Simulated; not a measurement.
`[SiH3][N]([SiH3])[AlH][Cl]` + `C[CH2][GaH][CH3]` → `[CH3][AlH][N]([SiH3])[SiH3]` + `C[CH2][GaH][Cl]`  (redistribution)

Calculated with an electronic-structure code (gas phase, PBE0-D4/def2-TZVP geometries, no zero-point term in ΔE). CCSD(T)/CBS is the MP2 limit (def2-TZVPP, def2-QZVPP) plus CCSD(T) − MP2 in def2-TZVPP, frozen cores. DFT in def2-TZVPP. For Ga outer-core shells are correlated without core-valence functions, which leaves a few kJ/mol of doubt a bond. Scalar relativity is left out up to krypton. Each species was taken in one conformer, which may not be the lowest.

| species | ωB97X-V energy (Eh) |
| --- | --- |
| `[SiH3][N]([SiH3])[AlH][Cl]` | -1340.57065 |
| `C[CH2][GaH][CH3]` | -2044.41449 |
| `[CH3][AlH][N]([SiH3])[SiH3]` | -920.27239 |
| `C[CH2][GaH][Cl]` | -2464.70628 |

**Question.** Work out ΔE.

**Answer.** ΔE = (-920.27239) + (-2464.70628) − (-1340.57065) − (-2044.41449) = 0.00647 Eh = +17.0 kJ/mol. CCSD(T)/CBS gives +22.2 kJ/mol.

Largest T1 diagnostic among the species: 0.011.

In def2-TZVPP, CCSD(T) changes the Hartree–Fock value by +7.9 kJ/mol (the triples alone add +0.0 kJ/mol) and MP2 changes it by +10.7 kJ/mol.

Wall-clock times of runs on species here: PBE0-D4/def2-TZVP vibrational analysis (3 runs), 1.8 to 2.6 min each. They ran on 2 to 4 threads of AMD EPYC 7R13 (where recorded), plus one NVIDIA H100 GPU for one of the runs. Some shared hosts and GPUs; development build.
